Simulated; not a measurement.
## Which method gave which barrier?

Saddle point of C₃H₁₀Si, closed shell (C₃H₆ (C=CC) + SiH₄ → C₃H₁₀Si (CCC[SiH3]); bonds formed: Si1–C6, H2–C7; bonds broken: Si1–H2), PBE0-D4/def2-TZVP structure:

```
atom    x (Å)    y (Å)    z (Å)
 Si1  -1.3198  -0.8763   0.4252
  H2  -1.2245   0.6055  -0.1358
  H3  -0.7898  -1.3196  -0.9210
  H4  -2.4419  -1.8953   0.5070
  H5  -1.5366  -0.2682   1.7851
  C6   0.7354  -0.5367   0.8494
  C7   0.4350   0.6852   0.2253
  C8   0.8548   0.9404  -1.1802
  H9   0.8473  -0.5687   1.9249
 H10   1.3170  -1.2627   0.2928
 H11   0.2024   1.5374   0.8565
 H12   0.3946   1.8365  -1.5967
 H13   1.9425   1.0452  -1.2328
 H14   0.5837   0.0775  -1.7997
```

Computed with an electronic-structure code (basis: def2-TZVPP, with def2-QZVPP for the basis limit); correlated methods freeze the cores. Extrapolation: Hartree–Fock as exp(−7.88 √X), correlation as X^−2.97. Four methods, as single points on the PBE0-D4 structures, gave these electronic barriers from the start structure: 1.335, 1.910, 2.254, 3.134 eV.

Question: The methods were, in alphabetical order, CCSD(T), HF, PBE0-D4, SPW92. Which gave which? (Judge from chemistry; the calculation decides.)

Answer: The calculation gives: SPW92 1.335; PBE0-D4 1.910; CCSD(T) 2.254; HF 3.134 eV. For comparison, CCSD(T) at an estimated basis limit (MP2 extrapolated from triple and quadruple zeta, plus CCSD(T) − MP2 in triple zeta) gives 2.221 eV.

The T1 diagnostic stays at or below 0.018.

For scale, one of the runs: CCSD(T)/def2-TZVPP, 275 basis functions (an equivalent command: `dft run in.yaml --threads 4`). Time: 2.8 min of wall clock on 4 CPU threads; the host was shared. Peak host memory: 7.4 GiB.
